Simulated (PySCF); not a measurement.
Precursor series Zr Cl-OCH3. Isolated molecules, 0 K electronic values unless said otherwise. One relaxed conformer stands for each flexible species; it need not be the lowest.

Level of theory: TPSSh-D3(BJ)/def2-TZVP // r2SCAN-D4/def2-SVP (PySCF). All candidates: neutral, multiplicity 1. 

```
Quantity          Value
-------------  --------
LUMO           -3.18 eV
HOMO           -9.01 eV
HOMO–LUMO gap   5.83 eV
```

Identify which member has these values.
A) [Zr(OCH3)4]
B) [Zr(Cl)3(OCH3)]
C) [Zr(Cl)4]
D) [Zr(Cl)2(OCH3)2]

C, [Zr(Cl)4]. The others give [Zr(Cl)3(OCH3)]: -2.32 eV, -8.40 eV, 6.09 eV; [Zr(OCH3)4]: -0.07 eV, -6.70 eV, 6.63 eV; [Zr(Cl)2(OCH3)2]: -1.53 eV, -7.81 eV, 6.28 eV
